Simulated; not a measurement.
Problem. Mt, 109 electrons, occupied as [Rn] 5f14 6d7 7s2 (a chosen configuration; the ground configuration is not known). Calculated with a radial shooting solver on a logarithmic mesh with Libxc functionals: scalar-relativistic Kohn-Sham, r2SCAN, spin-polarised, spherical densities, finite nucleus; open shells are filled with parallel spins first (spin-orbit coupling, left out, can overturn this in heavy ions); meta-GGA in the generalised Kohn-Sham scheme; Fermi nuclear charge, rms radius 6.02 fm (estimated from 0.836 A^(1/3) + 0.57 fm). Some entries of the table are withheld. Estimate them.

orbital  occ.  eigenvalue (hartree)  <r^2> (bohr^2)
1s down     1             -6565.266       0.0001548
1s up       1             -6565.266       0.0001548
2s up       1             -1320.161        0.002258
2s down     1             -1320.156        0.002258
2p up       3             -1010.983        0.002286
2p down     3             -1010.979        0.002286
3s up       1             -351.6221         0.01463
3s down     1             -351.6215         0.01463
3p up       3             -268.5931         0.01720
3p down     3             -268.5923         0.01720
3d up       5             -215.0314         0.01465
3d down     5             -215.0286         0.01465
4s up       1             -99.01999         0.06549
4s down     1             -99.01698         0.06549
4p up       3             -72.06839         0.08152
4p down     3             -72.06643         0.08152
4d up       5             -51.57888         0.08803
4d down     5             -51.57601         0.08802
4f up       7             -32.14560         0.08043
4f down     7             -32.14249         0.08043
5s up       1             -24.83334          0.2577
5s down     1             -24.82366          0.2577
5p up       3             -16.01347          0.3412
5p down     3             -16.00573          0.3413
5d up       5              -8.64948          0.4430
5d down     5              -8.64321          0.4428
6s up       1              -4.19037           1.128
6s down     1              -4.16215           1.115
6p up       3              -1.93370           1.805
5f up       7              -1.87176             (1)
6p down     3              -1.86947           1.772
5f down     7              -1.85879             (2)
7s up       1              -0.33244           7.791
7s down     1              -0.27576           8.698
6d up       5                   (3)           4.462
6d down     2                   (4)           4.920

Solution. 
(1) 5f up <r^2> (bohr^2): 0.7076
(2) 5f down <r^2> (bohr^2): 0.7003
(3) 6d up eigenvalue (hartree): -0.25685
(4) 6d down eigenvalue (hartree): -0.17773

Run time: the run behind this took 0.3 s of wall time on one thread (processor not recorded).
